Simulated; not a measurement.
All-electron atom: Db X in [Rn] 5f10. All-electron calculation, scalar-relativistic Kohn-Sham, BLYP, spin-polarised, spherical densities, finite nucleus; open shells are filled with parallel spins first (spin-orbit coupling, left out, can overturn this in heavy ions); Fermi nuclear charge, rms radius 5.96 fm (estimated from 0.836 A^(1/3) + 0.57 fm). Program: a radial shooting solver on a logarithmic mesh with Libxc functionals.

Normalised radial functions P(r) = r R(r), r in bohr:

```
   r/bohr * 6p up (the largest magnitude, 1.09, reaches the edge; | marks zero)
0.0007354                             *
0.0008425                             *
 0.000973                             *
 0.001124                             *
 0.001298                             *
 0.001499                             *
 0.001731                             *
 0.001999                             *
  0.00229                             *
 0.002645                             |*
 0.003055                             |*
 0.003528                             |*
 0.004074                             |*
 0.004705                             |*
 0.005434                             |*
 0.006225                             | *
  0.00719                             | *
 0.008303                             |  *
 0.009589                             |  *
  0.01107                             |   *
  0.01279                             |   *
  0.01477                             |    *
  0.01692                             |    *
  0.01954                             |    *
  0.02257                             |     *
  0.02607                             |     *
   0.0301                             |    *
  0.03477                             |   *
  0.04015                             |  *
    0.046                             |*
  0.05312                            *|
  0.06135                         *   |
  0.07085                       *     |
  0.08183                      *      |
   0.0945                     *       |
   0.1091                       *     |
    0.125                          *  |
   0.1444                             |*
   0.1668                             |     *
   0.1926                             |        *
   0.2224                             |          *
   0.2569                             |        *
   0.2967                             |  *
   0.3399                         *   |
   0.3925                  *          |
   0.4533              *              |
   0.5236               *             |
   0.6046                     *       |
   0.6983                             |*
   0.8064                             |           *
   0.9239                             |                    *
    1.067                             |                         *
    1.232                             |                          *
    1.423                             |                       *
    1.644                             |                 *
    1.898                             |           *
    2.192                             |      *
    2.511                             |  *
      2.9                             |*
     3.35                             *
    3.869                             *
```

6p up: eigenvalue -162.64 eV, 4 radial nodes at r = 0.0497, 0.141, 0.316, 0.685 bohr, <r> = 1.24 bohr, 90 % of the charge inside 1.75 bohr.

Run time: the calculation behind this took 0.32 s on one thread (processor not recorded).
